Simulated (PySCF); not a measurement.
A series of related molecules.

All values: PBE0/pcSseg-1 (PySCF) at GFN2-xTB geometries, gas phase, one conformer each.

Question: Rank by the lowest IAO charge on any atom, highest value first.
A. `FC(F)[C@H]1CCC(=S)CS1`
B. `O=C1CC(=S)C[C@H]1C(F)F`
C. `FC(F)[C@H]1CCC(=S)C[SiH2]1`
D. `FC1(F)[C@@H]2CC(=S)[C@H]1C2`
E. `FC(F)[C@H]1CC(=S)C[SiH2]1`

Answer: D (-0.290 e), A (-0.353 e), B (-0.388 e), C (-0.541 e), E (-0.557 e).

Question: Rank by the highest Hirshfeld charge on any atom, highest value first.
A. `F[SiH](F)[C@@H]1CCC(=S)C1`
B. `FC1(F)[C@@H]2CC(=S)[C@H]1C2`
C. `FC(F)[C@@H]1CC(=S)CC[SiH2]1`
D. `FC(F)[C@H]1CCC(=S)C[SiH2]1`
E. `FC(F)[C@@H]1CCC(=S)C1`
F. `C(F)(F)[C@]1(CCC(=S)C1)O`

Answer: A (+0.517 e), D (+0.351 e), C (+0.331 e), B (+0.184 e), F (+0.164 e), E (+0.148 e).

Question: Rank by dipole moment, highest first.
A. `FC1(F)[C@@H]2CC(=S)[C@H]1C2`
B. `[F:1][CH:2]([F:3])[C@H:4]1[CH2:5][CH2:6][C:7](=[S:8])[CH2:9][SiH2:10]1` with F1–C2–C4–C5 69°, C2–C4–C5–C6 179°, C4–C5–C6–C7 -66°, C5–C6–C7–S8 -99°, C6–C7–C9–Si10 -66°
C. `[F:1][SiH:2]([F:3])[C@@H:4]1[CH2:5][CH2:6][C:7](=[S:8])[CH2:9]1` with F1–Si2–C4–C5 -172°, Si2–C4–C5–C6 -164°, C4–C5–C6–C7 32°, C5–C6–C7–S8 168°, C6–C7–C9–C4 -12°
D. `[F:1][CH:2]([F:3])[C@@H:4]1[CH2:5][CH2:6][C:7](=[S:8])[CH2:9]1` with F1–C2–C4–C5 180°, C2–C4–C5–C6 -85°, C4–C5–C6–C7 -25°, C5–C6–C7–S8 -173°, C6–C7–C9–C4 13°
E. `[O:1]=[C:2]1[CH2:3][C:4](=[S:5])[CH2:6][C@H:7]1[CH:8]([F:9])[F:10]` with C6–C7–C8–F9 52°, O1–C2–C3–C4 -169°, C2–C3–C4–S5 163°, C3–C4–C6–C7 16°, C4–C6–C7–C8 -127°
F. `[OH:1][C@:2]1([CH:3]([F:4])[F:5])[CH2:6][CH2:7][C:8](=[S:9])[CH2:10]1` with H–O1–C2–C3 -63°, O1–C2–C3–F4 -179°, O1–C2–C6–C7 -84°, C2–C6–C7–C8 -29°, C6–C7–C8–S9 -169°, C7–C8–C10–C2 11°

Answer: A (3.00 D), F (2.55 D), D (2.18 D), C (1.79 D), B (1.42 D), E (0.88 D).

All values together:

| SMILES | change | formula | μ (D) | HOMO (eV) | LUMO (eV) | lowest IAO charge (e) | highest IAO charge (e) | lowest Hirshfeld charge (e) | highest Hirshfeld charge (e) |
| --- | --- | --- | --- | --- | --- | --- | --- | --- | --- |
| FC(F)[C@@H]1CCC(=S)C1 | parent | C6H8F2S | 2.18 | -6.47 | -2.23 | -0.305 (F) | +0.447 (C) | -0.135 (S) | +0.148 (C) |
| O[C@]1(C(F)F)CCC(=S)C1 | H on C replaced by OH | C6H8F2OS | 2.55 | -6.39 | -2.11 | -0.545 (O) | +0.423 (C) | -0.211 (O) | +0.164 (H) |
| F[SiH](F)[C@@H]1CCC(=S)C1 | C replaced by Si | C5H8F2SSi | 1.79 | -6.47 | -2.22 | -0.528 (F) | +1.474 (Si) | -0.202 (F) | +0.517 (Si) |
| O=C1CC(=S)C[C@H]1C(F)F | CH2 replaced by C=O | C6H6F2OS | 0.88 | -6.75 | -2.55 | -0.388 (O) | +0.451 (C) | -0.220 (O) | +0.173 (C) |
| FC(F)[C@H]1CCC(=S)CS1 | S inserted into a C-C bond | C6H8F2S2 | 2.02 | -6.45 | -2.28 | -0.353 (C) | +0.437 (C) | -0.114 (S) | +0.142 (C) |
| FC(F)[C@H]1CC(=S)CCS1 | S inserted into a C-C bond | C6H8F2S2 | 2.90 | -6.44 | -2.14 | -0.340 (C) | +0.439 (C) | -0.110 (S) | +0.141 (C) |
| FC(F)[C@@H]1C=CC(=S)C1 | C-C bond made double | C6H6F2S | 1.97 | -6.49 | -2.66 | -0.304 (F) | +0.452 (C) | -0.148 (S) | +0.150 (C) |
| FC(F)[C@H]1CCC(=S)C[SiH2]1 | SiH2 inserted into a C-C bond | C6H10F2SSi | 1.42 | -6.36 | -2.07 | -0.541 (C) | +0.767 (Si) | -0.159 (C) | +0.351 (Si) |
| FC1(F)[C@@H]2CC(=S)[C@H]1C2 | ring closed by a new C-C bond | C6H6F2S | 3.00 | -6.54 | -2.15 | -0.290 (F) | +0.565 (C) | -0.121 (S) | +0.184 (C) |
| FC(F)[C@H]1CC(=S)C[SiH2]1 | C replaced by Si | C5H8F2SSi | 0.91 | -6.42 | -2.11 | -0.557 (C) | +0.748 (Si) | -0.165 (C) | +0.350 (Si) |
| FC(F)[C@@H]1CC(=S)CC[SiH2]1 | SiH2 inserted into a C-C bond | C6H10F2SSi | 3.01 | -6.46 | -2.14 | -0.534 (C) | +0.740 (Si) | -0.155 (C) | +0.331 (Si) |
| FC(F)C1=CC(=S)CC1 | C-C bond made double | C6H6F2S | 1.46 | -6.48 | -2.74 | -0.300 (F) | +0.439 (C) | -0.148 (S) | +0.151 (C) |

Conformers: `[F:1][CH:2]([F:3])[C@@H:4]1[CH2:5][CH2:6][C:7](=[S:8])[CH2:9]1` with F1–C2–C4–C5 180°, C2–C4–C5–C6 -85°, C4–C5–C6–C7 -25°, C5–C6–C7–S8 -173°, C6–C7–C9–C4 13°; `[OH:1][C@:2]1([CH:3]([F:4])[F:5])[CH2:6][CH2:7][C:8](=[S:9])[CH2:10]1` with H–O1–C2–C3 -63°, O1–C2–C3–F4 -179°, O1–C2–C6–C7 -84°, C2–C6–C7–C8 -29°, C6–C7–C8–S9 -169°, C7–C8–C10–C2 11°; `[F:1][SiH:2]([F:3])[C@@H:4]1[CH2:5][CH2:6][C:7](=[S:8])[CH2:9]1` with F1–Si2–C4–C5 -172°, Si2–C4–C5–C6 -164°, C4–C5–C6–C7 32°, C5–C6–C7–S8 168°, C6–C7–C9–C4 -12°; `[O:1]=[C:2]1[CH2:3][C:4](=[S:5])[CH2:6][C@H:7]1[CH:8]([F:9])[F:10]` with C6–C7–C8–F9 52°, O1–C2–C3–C4 -169°, C2–C3–C4–S5 163°, C3–C4–C6–C7 16°, C4–C6–C7–C8 -127°; `[F:1][CH:2]([F:3])[C@H:4]1[CH2:5][CH2:6][C:7](=[S:8])[CH2:9][S:10]1` with F1–C2–C4–C5 63°, C2–C4–C5–C6 72°, C4–C5–C6–C7 57°, C5–C6–C7–S8 115°, C6–C7–C9–S10 65°; `[F:1][CH:2]([F:3])[C@H:4]1[CH2:5][C:6](=[S:7])[CH2:8][CH2:9][S:10]1` with F1–C2–C4–C5 69°, C2–C4–C5–C6 73°, C4–C5–C6–S7 -128°, C5–C6–C8–C9 -58°, C6–C8–C9–S10 62°; `[F:1][CH:2]([F:3])[C@@H:4]1[CH:5]=[CH:6][C:7](=[S:8])[CH2:9]1` with F1–C2–C4–C5 -63°; `[F:1][CH:2]([F:3])[C@H:4]1[CH2:5][CH2:6][C:7](=[S:8])[CH2:9][SiH2:10]1` with F1–C2–C4–C5 69°, C2–C4–C5–C6 179°, C4–C5–C6–C7 -66°, C5–C6–C7–S8 -99°, C6–C7–C9–Si10 -66°; `[F:1][CH:2]([F:3])[C@H:4]1[CH2:5][C:6](=[S:7])[CH2:8][SiH2:9]1` with F1–C2–C4–C5 -66°, C2–C4–C5–C6 156°, C4–C5–C6–S7 129°, C5–C6–C8–Si9 37°, C6–C8–Si9–C4 -14°; `[F:1][CH:2]([F:3])[C@@H:4]1[CH2:5][C:6](=[S:7])[CH2:8][CH2:9][SiH2:10]1` with F1–C2–C4–C5 86°, C2–C4–C5–C6 -69°, C4–C5–C6–S7 110°, C5–C6–C8–C9 70°, C6–C8–C9–Si10 -55°; `[F:1][CH:2]([F:3])[C:4]1=[CH:5][C:6](=[S:7])[CH2:8][CH2:9]1` with F1–C2–C4–C5 -124°.

Give the shifts from the parent, `FC(F)[C@@H]1CCC(=S)C1`.

```csv
SMILES,change in μ (D),change in HOMO (eV),change in LUMO (eV)
O[C@]1(C(F)F)CCC(=S)C1,+0.37,+0.08,+0.12
F[SiH](F)[C@@H]1CCC(=S)C1,-0.39,0.00,+0.01
O=C1CC(=S)C[C@H]1C(F)F,-1.30,-0.28,-0.32
FC(F)[C@H]1CCC(=S)CS1,-0.16,+0.02,-0.05
FC(F)[C@H]1CC(=S)CCS1,+0.72,+0.03,+0.09
FC(F)[C@@H]1C=CC(=S)C1,-0.21,-0.02,-0.43
FC(F)[C@H]1CCC(=S)C[SiH2]1,-0.76,+0.11,+0.16
FC1(F)[C@@H]2CC(=S)[C@H]1C2,+0.82,-0.07,+0.08
FC(F)[C@H]1CC(=S)C[SiH2]1,-1.27,+0.05,+0.12
FC(F)[C@@H]1CC(=S)CC[SiH2]1,+0.83,+0.01,+0.09
FC(F)C1=CC(=S)CC1,-0.72,-0.01,-0.51
```

Time and hardware: 12 timed runs behind this (PBE0/pcSseg-1 NMR shielding; inputs of 15 to 20 atoms) took 32 s to 2.3 min of wall time each (median 57 s), on one thread of Intel Xeon or Intel Xeon at 2.5 GHz. The hosts were shared, so the times are rough.
